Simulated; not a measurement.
All-electron atom: Th62+ in [Ar] 3d9 4d1 (not the ground configuration). Calculated with a radial shooting solver on a logarithmic mesh with Libxc functionals: Dirac Kohn-Sham, PBE, spin-unpolarised, spherical densities, point nucleus; open shells are shared between the two j in proportion to 2j + 1.

Radial electron density D(r) = 4 pi r^2 rho(r):

| r (bohr) | D(r) (e/bohr) |
|---|---|
| 0.000891 | 17.58 |
| 0.001005 | 20.63 |
| 0.001133 | 24.15 |
| 0.001267 | 27.90 |
| 0.001429 | 32.47 |
| 0.001611 | 37.64 |
| 0.001816 | 43.45 |
| 0.002048 | 49.92 |
| 0.00229 | 56.55 |
| 0.002582 | 64.27 |
| 0.002911 | 72.56 |
| 0.003283 | 81.30 |
| 0.003672 | 89.73 |
| 0.00414 | 98.83 |
| 0.004668 | 107.7 |
| 0.005263 | 116.1 |
| 0.005934 | 123.5 |
| 0.006637 | 129.3 |
| 0.007483 | 133.8 |
| 0.008437 | 136.3 |
| 0.009513 | 136.6 |
| 0.01064 | 135.1 |
| 0.012 | 131.7 |
| 0.01353 | 127.3 |
| 0.01525 | 122.8 |
| 0.0172 | 119.4 |
| 0.01923 | 118.3 |
| 0.02169 | 120.4 |
| 0.02445 | 126.2 |
| 0.02757 | 135.5 |
| 0.03083 | 145.9 |
| 0.03477 | 156.7 |
| 0.0392 | 164.4 |
| 0.0442 | 166.6 |
| 0.04983 | 162.1 |
| 0.05574 | 152.6 |
| 0.06284 | 139.6 |
| 0.07085 | 128.0 |
| 0.07989 | 121.9 |
| 0.08936 | 122.8 |
| 0.1007 | 129.1 |
| 0.1136 | 136.0 |
| 0.1281 | 137.0 |
| 0.1444 | 127.5 |
| 0.1615 | 109.0 |
| 0.1821 | 82.56 |
| 0.2053 | 55.67 |
| 0.2315 | 33.73 |
| 0.259 | 19.74 |
| 0.292 | 10.93 |
| 0.3292 | 6.231 |
| 0.3712 | 3.583 |
| 0.4185 | 1.913 |
| 0.4681 | 0.9248 |
| 0.5278 | 0.3446 |
| 0.595 | 0.09927 |
| 0.6709 | 0.02132 |
| 0.7504 | 0.003772 |
| 0.8461 | 0.0004137 |

D(r) has 3 maxima, at r = 0.00914, 0.0435, 0.122 bohr, and minima at 0.0191, 0.0831 bohr, inside which lie 2.09, 11.23 electrons.

Time and hardware: the calculation behind this took 0.08 s of wall time on one thread (processor not recorded).
